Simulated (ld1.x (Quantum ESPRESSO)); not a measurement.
Debugging a pseudopotential input (radium (Ra), ld1.x (Quantum ESPRESSO) 7.5)

Command:

```bash
ld1.x < Ra.in > Ra.out
```

Input:

```
&input
   title='Ra', zed=88., rel=1, dft='PBE', iswitch=3, lsd=1,
   config='[Rn] 6d0 7s2 7p0',
   nld=3, rlderiv=4.05, eminld=-5.0, emaxld=5.0, deld=0.02
 /
 &inputp
   pseudotype=2, tm=.true., lloc=1,
   nlcc=.true., rcore=1.40,
   file_pseudopw='Ra.UPF', file_wfcaegen='ae.wfc', file_wfcncgen='nc.wfc', file_beta='beta', file_chi='chi'
 /
3
6S  1  0   2.00   0.00  1.60  1.60  0.0
6D  3  2   0.00   0.00  3.75  3.75  0.0
6P  2  1   6.00   0.00  2.20  2.20  0.0
 &test
   configts(1)='6s2 6p6 6d0 7s2 7p0'
 /
```

This is an input that runs to its end, with one change: spin polarisation asked for in a generation. The unchanged file is no sound one. ld1.x takes every shell without a wave as core, so the model core holds the 7s electrons as well and exchange and correlation see them twice. This cancels in the reference configuration, but the file is broken for other ones, and its errors say nothing about a proper core correction.

Task: How does the run end?

Result: The program runs through. The occupied levels of the test differ from the all-electron ones by at most 0.00566 Ry (unchanged input: 0.00566 Ry).

```

     Etot =  -49948.629694 Ry,  -24974.314847 Ha, -679585.727526 eV
     Etotps =   -61.302970 Ry,     -30.651485 Ha,    -834.069396 eV

     Ekin =      11.054343 Ry,       5.527172 Ha,     150.402003 eV
     Encl =     -86.806079 Ry,     -43.403039 Ha,   -1181.056872 eV
     Ehrt =      37.271409 Ry,      18.635704 Ha,     507.103353 eV
     Ecxc =     -21.244438 Ry,     -10.622219 Ha,    -289.045308 eV
     (Ecc =     -12.461698 Ry,      -6.230849 Ha,    -169.550032 eV)
     Epseu=      -1.578205 Ry,      -0.789102 Ha,     -21.472571 eV

     ---------------------- End of pseudopotential test ----------------------
```

Time and hardware: of two timed runs behind this, the shorter took 0.63 s of wall time and the longer 4.7 s, on one thread (processor not recorded).
